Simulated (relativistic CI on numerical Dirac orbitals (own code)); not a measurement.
# What each ingredient does to the levels of Og⁴⁶⁺

Base calculation: Dirac-Coulomb-Breit CI, orbitals from a KLI potential per configuration, model QED (radiative potential, 1s self-energy scaled to tabulated hydrogen-like ionisation energies up to Z = 110 and extrapolated), unscaled Slater integrals.

Configuration list (outside the closed core [Kr] 4d10 4f14): 5s²5p⁶5d⁴, 5s²5p⁶5d³5f, 5s²5p⁵5d⁵, 5s²5p⁶5d³5g, 5s²5p⁶5d³6s, 5s5p⁶5d⁵, 5s²5p⁶5d²5f6s, 5s²5p⁶5d³6p, 5s5p⁶5d⁴5f, 5s²5p⁶5d²6s², 5s²5p⁶5d5f6s², 5s²5p⁶5d5g6s², 5s²5p⁶5d6s²6p, 5p⁶5d⁶, 5p⁵5d⁷. Double excitations out of closed p, d and f shells are left out; levels of such configurations are missing from the list, as are those of other unlisted configurations, and high levels can miss mixing partners.

Variants: (1) valence Slater integrals scaled by 0.9; (2) Breit term removed; (3) QED terms removed. Shifts of the energy above 5s²5p⁶5d⁴ ³P0, in cm⁻¹, for the lowest level and the first level of each name with at least 55 % of one term (blank where a level changes its place among those of its configuration and J or its character, or is not in the variant):

| Level | Base | Δ(1) | Δ(2) | Δ(3) |
| --- | --- | --- | --- | --- |
| 5s²5p⁶5d⁴ ³P0 | 0 | 0 | 0 | 0 |
| 5s²5p⁶5d⁴ ⁵D0 | 857470 | +3178 | +12587 | -1379 |
| 5s²5p⁶5d⁴ ³H5 | 886954 | +117 | +13757 | -1381 |
| 5s²5p⁶5d⁴ ¹I6 | 898679 | -1072 | +14275 | -1382 |
| 5s²5p⁶5d⁴ ¹S0 | 1064772 | -16566 | +12405 | -1391 |
| 5s²5p⁶5d⁴ ³G5 | 1337887 | -311 | +20014 | -2071 |
| 5s²5p⁶5d⁴ ³H6 | 1341133 | -736 | +20415 | -2072 |
| 5s²5p⁶5d⁴ ³P1 | 1407577 | -7156 | +18785 | -2066 |
| 5s²5p⁶5d⁴ ¹G4 | 1412707 |  | +19514 | -2067 |

At this charge energies of transitions that change n are usually good to better than 1 %, and those within a shell (Δn = 0) to a few per cent.

Ionisation energy from the two ground configurations alone: base 1882.42 eV; Breit term removed 1884.41 eV.

LS names give the leading component of a level, which can be under half, so a name can repeat, a term be missing and a line seem to break the LS rules.

Run times: 4 timed runs behind this needed 2.5 to 3.1 s of wall time each, on one thread of Intel Xeon Platinum 8259CL (Skylake/Cascade Lake). The hosts were shared with other jobs.
